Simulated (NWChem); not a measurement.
System: Ga2H4Cl2; SMILES of its parts [Cl][GaH2].[Cl][GaH2]

Here is an NWChem input.

```
start job
memory heap 200 mb stack 900 mb global 1100 mb
geometry units angstroms noautoz
  Ga     0.000000    -1.692446     0.000000
  Ga     0.000000     1.692446     0.000000
  Cl     1.697150     0.000000     0.000000
  H      0.000000    -2.301006     1.441894
  H      0.000000    -2.301006    -1.441894
  Cl    -1.697150     0.000000     0.000000
  H      0.000000     2.301006     1.441894
  H      0.000000     2.301006    -1.441894
end
basis spherical
  * library aug-pcseg-1
end
dft
  xc xcamb88 1.00 lyp 0.81 vwn_5 0.19 hfexch 1.00
  cam 0.33 cam_alpha 0.19 cam_beta 0.46
  iterations 150
  mulliken
end
task dft gradient
```

NWChem printed, in part:

```
             Northwest Computational Chemistry Package (NWChem) 7.3.0
             --------------------------------------------------------

 D2H symmetry detected

                             Geometry "geometry" -> ""
                             -------------------------

 Output coordinates in angstroms (scale by  1.889725989 to convert to a.u.)

  No.       Tag          Charge          X              Y              Z
 ---- ---------------- ---------- -------------- -------------- --------------
    1 Ga                  31.0000     0.00000000    -1.69244600     0.00000000
    2 Ga                  31.0000     0.00000000     1.69244600     0.00000000
    3 Cl                  17.0000     1.69715000     0.00000000     0.00000000
    4 H                    1.0000     0.00000000    -2.30100600     1.44189400
    5 H                    1.0000     0.00000000    -2.30100600    -1.44189400
    6 Cl                  17.0000    -1.69715000     0.00000000     0.00000000
    7 H                    1.0000     0.00000000     2.30100600     1.44189400
    8 H                    1.0000     0.00000000     2.30100600    -1.44189400

 Effective nuclear repulsion energy (a.u.)     741.3547318616

      Symmetry information
      --------------------

 Group name             D2h
 Group number             26
 Group order               8
 No. of unique centers     3

                                 NWChem DFT Module
                                 -----------------

 Summary of "ao basis" -> "ao basis" (spherical)
 ------------------------------------------------------------------------------
       Tag                 Description            Shells   Functions and Types
 ---------------- ------------------------------  ------  ---------------------
 Ga                       aug-pcseg-1               14       36   6s5p3d
 Cl                       aug-pcseg-1               11       27   5s4p2d
 H                        aug-pcseg-1                5        9   3s2p

      Symmetry analysis of basis
      --------------------------

        ag         37
        au          7
        b1g        16
        b1u        21
        b2g        11
        b2u        30
        b3g        17
        b3u        23

            General Information
            -------------------
          SCF calculation type: DFT
          Wavefunction type:  closed shell.
          No. of atoms     :     8
          No. of electrons :   100
           Alpha electrons :    50
            Beta electrons :    50
          Charge           :     0
          Spin multiplicity:     1
          Use of symmetry is: on ; symmetry adaption is: on
          Maximum number of iterations: 150
          AO basis - number of functions:   162
                     number of shells:    70
          Convergence on energy requested:  1.00D-06
          Convergence on density requested:  1.00D-05
          Convergence on gradient requested:  5.00D-04

              XC Information
              --------------
                     Hartree-Fock (Exact) Exchange  1.000
                   CAM-Becke88 Exchange Functional  1.000
                      VWN V Correlation Functional  0.190 local
              Lee-Yang-Parr Correlation Functional  0.810

           Range-Separation Parameters
           ---------------------------
           Alpha           :  0.19
           Beta            :  0.46
           Gamma           :  0.33
           Short-Range HF  :     F

             Grid Information
             ----------------
          Grid used for XC integration:  medium
          Radial quadrature: Mura-Knowles
          Angular quadrature: Lebedev.
          Tag              B.-S. Rad. Rad. Pts. Rad. Cut. Ang. Pts.
          ---              ---------- --------- --------- ---------
          Ga                  1.30      112          18.0       590
          Cl                  1.00       88          14.0       590
          H                   0.35       45          18.0       434
          Grid pruning is: on
          Number of quadrature shells:   245
          Spatial weights used:  Erf1

      Superposition of Atomic Density Guess
      -------------------------------------

 Sum of atomic energies:       -4766.80763128

      Non-variational initial energy
      ------------------------------

 Total energy =   -4767.603543
 1-e energy   =   -8121.111783
 2-e energy   =    2612.153508
 HOMO         =      -0.343213
 LUMO         =       0.006946

      Symmetry analysis of molecular orbitals - initial
      -------------------------------------------------

  Numbering of irreducible representations:

     1 ag          2 au          3 b1g         4 b1u         5 b2g
     6 b2u         7 b3g         8 b3u

  Orbital symmetries:

     1 b2u         2 ag          3 ag          4 b3u         5 b2u
     6 ag          7 b3g         8 b1u         9 ag         10 b2u
    11 b1g        12 b3u        13 ag         14 b3u        15 ag
    16 b2u        17 b1g        18 b3u        19 b1u        20 b2g
    21 ag         22 b2u        23 b1u        24 b3g        25 ag
    26 b2u        27 b1g        28 b3u        29 ag         30 b3u
    31 b2u        32 b1u        33 b3g        34 b1g        35 b2g
    36 ag         37 au         38 b2u        39 ag         40 b3u
    41 b2u        42 ag         43 b1g        44 b1u        45 ag
    46 b2g        47 b3u        48 b2u        49 b3g        50 b1u
    51 b3u        52 b2u        53 ag         54 b1u        55 ag
    56 b1g        57 b3g        58 ag         59 b2u        60 b3u

     ---------------------------------------------
      Total Density - Mulliken Population Analysis
     ---------------------------------------------

    Atom       Charge   Shell Charges
 -----------   ------   -------------------------------------------------------
    1 Ga  31    29.70   2.00  2.00  2.00  0.76  0.30  0.00  6.00  5.98  0.59  0.02 -0.01 10.03  0.05 -0.01
    2 Ga  31    29.70   2.00  2.00  2.00  0.76  0.30  0.00  6.00  5.98  0.59  0.02 -0.01 10.03  0.05 -0.01
    3 Cl  17    17.82   2.00  2.00  1.20  0.77  0.01  6.00  3.90  1.85  0.05  0.01  0.03
    4 H    1     1.24   0.71  0.49  0.01  0.00  0.03
    5 H    1     1.24   0.71  0.49  0.01  0.00  0.03
    6 Cl  17    17.82   2.00  2.00  1.20  0.77  0.01  6.00  3.90  1.85  0.05  0.01  0.03
    7 H    1     1.24   0.71  0.49  0.01  0.00  0.03
    8 H    1     1.24   0.71  0.49  0.01  0.00  0.03

   convergence    iter        energy       DeltaE   RMS-Dens  Diis-err
 ---------------- ----- ----------------- --------- --------- ---------
 d= 0,ls=0.0,diis     1  -4772.3871891141 -5.51D+03  8.33D-03  4.25D-01
 d= 0,ls=0.0,diis     2  -4772.4277327622 -4.05D-02  3.20D-03  6.22D-02
 d= 0,ls=0.0,diis     3  -4772.4355865381 -7.85D-03  9.89D-04  1.17D-02
 d= 0,ls=0.0,diis     4  -4772.4372868541 -1.70D-03  1.23D-04  6.56D-05
 d= 0,ls=0.0,diis     5  -4772.4372988289 -1.20D-05  3.41D-05  7.24D-06
  Resetting Diis
 d= 0,ls=0.0,diis     6  -4772.4373000967 -1.27D-06  7.29D-06  3.90D-07
 d= 0,ls=0.0,diis     7  -4772.4373001793 -8.26D-08  3.21D-06  3.44D-08

         Total DFT energy =    -4772.437300179308
      One electron energy =    -8120.750288485254
           Coulomb energy =     2815.353351116007
    Exchange-Corr. energy =     -208.395094671635
 Nuclear repulsion energy =      741.354731861574

 Numeric. integr. density =      100.000017431697

                  Occupations of the irreducible representations
                  ----------------------------------------------

                     irrep           alpha         beta
                     --------     --------     --------
                     ag               13.0         13.0
                     au                1.0          1.0
                     b1g               5.0          5.0
                     b1u               6.0          6.0
                     b2g               3.0          3.0
                     b2u              10.0         10.0
                     b3g               4.0          4.0
                     b3u               8.0          8.0

                       DFT Final Molecular Orbital Analysis
                       ------------------------------------

 Vector   48  Occ=2.000000D+00  E=-3.956370D-01  Symmetry=b2u
              MO Center=  4.1D-15, -5.1D-14,  4.7D-17, r^2= 5.6D+00
   Bfn.  Coefficient  Atom+Function         Bfn.  Coefficient  Atom+Function
  ----- ------------  ---------------      ----- ------------  ---------------
    82      0.423824  3 Cl py               127      0.423824  6 Cl py
     5      0.294337  1 Ga s                 41     -0.294337  2 Ga s
    85      0.235755  3 Cl py               130      0.235755  6 Cl py
     6      0.222828  1 Ga s                 42     -0.222828  2 Ga s
    79     -0.163791  3 Cl py               124     -0.163791  6 Cl py

 Vector   49  Occ=2.000000D+00  E=-3.922088D-01  Symmetry=b3g
              MO Center= -2.8D-17,  1.6D-15,  5.7D-16, r^2= 7.2D+00
   Bfn.  Coefficient  Atom+Function         Bfn.  Coefficient  Atom+Function
  ----- ------------  ---------------      ----- ------------  ---------------
   100      0.235044  4 H  s                109     -0.235044  5 H  s
   145     -0.235044  7 H  s                154      0.235044  8 H  s
    15      0.231208  1 Ga pz                51     -0.231208  2 Ga pz
   101      0.159425  4 H  s                110     -0.159425  5 H  s
   146     -0.159425  7 H  s                155      0.159425  8 H  s

 Vector   50  Occ=2.000000D+00  E=-3.612290D-01  Symmetry=b1u
              MO Center=  7.9D-15, -6.8D-16,  1.4D-15, r^2= 6.3D+00
   Bfn.  Coefficient  Atom+Function         Bfn.  Coefficient  Atom+Function
  ----- ------------  ---------------      ----- ------------  ---------------
    83      0.359607  3 Cl pz               128      0.359607  6 Cl pz
   100     -0.202295  4 H  s                109      0.202295  5 H  s
   145     -0.202295  7 H  s                154      0.202295  8 H  s
    86      0.179331  3 Cl pz               131      0.179331  6 Cl pz
    15     -0.169723  1 Ga pz                51     -0.169723  2 Ga pz

 Vector   51  Occ=0.000000D+00  E=-1.273994D-02  Symmetry=b3u
              MO Center= -9.2D-14,  1.5D-13, -4.4D-16, r^2= 1.3D+01
   Bfn.  Coefficient  Atom+Function         Bfn.  Coefficient  Atom+Function
  ----- ------------  ---------------      ----- ------------  ---------------
    16      0.319593  1 Ga px                52      0.319593  2 Ga px
    19      0.267145  1 Ga px                55      0.267145  2 Ga px
    13      0.235046  1 Ga px                49      0.235046  2 Ga px
    76     -0.179685  3 Cl s                121      0.179685  6 Cl s
    75     -0.165708  3 Cl s                120      0.165708  6 Cl s

 Vector   52  Occ=0.000000D+00  E=-3.808493D-04  Symmetry=b2u
              MO Center= -4.4D-14,  1.2D-12, -1.8D-14, r^2= 2.1D+01
   Bfn.  Coefficient  Atom+Function         Bfn.  Coefficient  Atom+Function
  ----- ------------  ---------------      ----- ------------  ---------------
     6      1.505684  1 Ga s                 42     -1.505684  2 Ga s
    20      0.829193  1 Ga py                56      0.829193  2 Ga py
     5      0.633758  1 Ga s                 41     -0.633758  2 Ga s
    17      0.412988  1 Ga py                53      0.412988  2 Ga py
     4      0.287921  1 Ga s                 40     -0.287921  2 Ga s

 Vector   53  Occ=0.000000D+00  E= 1.531818D-02  Symmetry=ag
              MO Center=  3.9D-15, -1.2D-12, -1.0D-16, r^2= 2.5D+01
   Bfn.  Coefficient  Atom+Function         Bfn.  Coefficient  Atom+Function
  ----- ------------  ---------------      ----- ------------  ---------------
    20      0.677716  1 Ga py                56     -0.677716  2 Ga py
     5      0.659707  1 Ga s                 41      0.659707  2 Ga s
   102     -0.305349  4 H  s                111     -0.305349  5 H  s
   147     -0.305349  7 H  s                156     -0.305349  8 H  s
     4      0.259506  1 Ga s                 40      0.259506  2 Ga s

     ---------------------------------------------
      Total Density - Mulliken Population Analysis
     ---------------------------------------------

    Atom       Charge   Shell Charges
 -----------   ------   -------------------------------------------------------
    1 Ga  31    30.27   2.00  2.00  2.00  0.91  0.08  0.03  6.00  5.97  0.86  0.26  0.01  9.99  0.16 -0.01
    2 Ga  31    30.27   2.00  2.00  2.00  0.91  0.08  0.03  6.00  5.97  0.86  0.26  0.01  9.99  0.16 -0.01
    3 Cl  17    17.61   2.00  1.99  1.23  0.73  0.05  5.99  3.84  1.68  0.06  0.01  0.03
    4 H    1     1.06   0.72  0.35 -0.03  0.01  0.02
    5 H    1     1.06   0.72  0.35 -0.03  0.01  0.02
    6 Cl  17    17.61   2.00  1.99  1.23  0.73  0.05  5.99  3.84  1.68  0.06  0.01  0.03
    7 H    1     1.06   0.72  0.35 -0.03  0.01  0.02
    8 H    1     1.06   0.72  0.35 -0.03  0.01  0.02

     -------------------------------------------
      Total Density - Lowdin Population Analysis
     -------------------------------------------

    Atom       Charge   Shell Charges
 -----------   ------   -------------------------------------------------------
    1 Ga  31    30.71   2.00  1.99  1.90  0.46  0.20  0.06  5.99  5.81  0.97  0.55  0.05  9.87  0.58  0.27
    2 Ga  31    30.71   2.00  1.99  1.90  0.46  0.20  0.06  5.99  5.81  0.97  0.55  0.05  9.87  0.58  0.27
    3 Cl  17    17.03   2.00  1.96  0.97  0.58  0.11  5.92  3.52  1.55  0.20  0.01  0.22
    4 H    1     1.13   0.60  0.33  0.05  0.01  0.14
    5 H    1     1.13   0.60  0.33  0.05  0.01  0.14
    6 Cl  17    17.03   2.00  1.96  0.97  0.58  0.11  5.92  3.52  1.55  0.20  0.01  0.22
    7 H    1     1.13   0.60  0.33  0.05  0.01  0.14
    8 H    1     1.13   0.60  0.33  0.05  0.01  0.14

     Multipole analysis of the density
     ---------------------------------

     L   x y z        total         alpha         beta         nuclear
     -   - - -        -----         -----         ----         -------
     0   0 0 0     -0.000000    -50.000000    -50.000000    100.000000

     1   1 0 0     -0.000000     -0.000000     -0.000000      0.000000
     1   0 1 0      0.000000      0.000000      0.000000      0.000000
     1   0 0 1     -0.000000     -0.000000     -0.000000      0.000000

     2   2 0 0    -46.959164   -198.338203   -198.338203    349.717243
     2   1 1 0     -0.000000     -0.000000     -0.000000      0.000000
     2   1 0 1     -0.000000     -0.000000     -0.000000      0.000000
     2   0 2 0    -42.701026   -376.260149   -376.260149    709.819272
     2   0 1 1      0.000000      0.000000      0.000000      0.000000
     2   0 0 2    -48.404807    -39.051305    -39.051305     29.697804

[...]

                         DFT ENERGY GRADIENTS

    atom               coordinates                        gradient
                 x          y          z           x          y          z
   1 Ga      0.000000  -3.198259   0.000000    0.000000   0.005454   0.000000
   2 Ga      0.000000   3.198259   0.000000    0.000000  -0.005454   0.000000
   3 Cl      3.207148   0.000000   0.000000    0.001951   0.000000   0.000000
   4 H       0.000000  -4.348271   2.724785    0.000000  -0.002526   0.005546
   5 H       0.000000  -4.348271  -2.724785    0.000000  -0.002526  -0.005546
   6 Cl     -3.207148   0.000000   0.000000   -0.001951   0.000000   0.000000
   7 H       0.000000   4.348271   2.724785    0.000000   0.002526   0.005546
   8 H       0.000000   4.348271  -2.724785   -0.000000   0.002526  -0.005546
```

Level: CAM-B3LYP/aug-pcseg-1. Structure relaxed at the PBE-D3(BJ)/def2-SVP level.
